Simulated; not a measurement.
Sg5+, configuration [Rn] 5f14 6d1. Method: Dirac Kohn-Sham, PBE, spin-unpolarised, spherical densities, finite nucleus; open shells are shared between the two j in proportion to 2j + 1; Fermi nuclear charge, rms radius 5.97 fm (estimated from 0.836 A^(1/3) + 0.57 fm); computed with a radial shooting solver on a logarithmic mesh with Libxc functionals.

Normalised radial functions P(r) = r R(r) (large component), r in bohr:

r,5f7/2,6d5/2
0.001569,0.0000,0.0000
0.002109,0.0000,0.0001
0.002859,0.0000,0.0002
0.003844,0.0000,0.0005
0.005168,0.0000,0.0011
0.007004,0.0001,0.0024
0.009416,0.0003,0.0053
0.01276,0.0008,0.0114
0.01716,0.0022,0.0231
0.02325,0.0063,0.0452
0.03126,0.0168,0.0807
0.04203,0.0417,0.1300
0.05696,0.0978,0.1821
0.07659,0.2021,0.1986
0.1038,0.3706,0.1272
0.1395,0.5576,-0.0463
0.1891,0.6490,-0.2368
0.2543,0.4699,-0.2421
0.3419,-0.0415,0.0237
0.4633,-0.7135,0.3549
0.6229,-1.1353,0.3546
0.8442,-1.1151,-0.0691
1.135,-0.7940,-0.5824
1.538,-0.4187,-0.8475
2.068,-0.1635,-0.7364
2.781,-0.0428,-0.4194
3.768,-0.0060,-0.1387
5.067,-0.0004,-0.0240

5f7/2: eigenvalue -81.996 eV, 1 radial node at r = 0.335 bohr, <r> = 0.867 bohr, 90 % of the charge inside 1.34 bohr. 6d5/2: eigenvalue -50.914 eV, 3 radial nodes at r = 0.130, 0.335, 0.812 bohr, <r> = 1.85 bohr, 90 % of the charge inside 2.68 bohr.

The calculation behind this took 0.2 s (wall time) on one thread (processor not recorded).
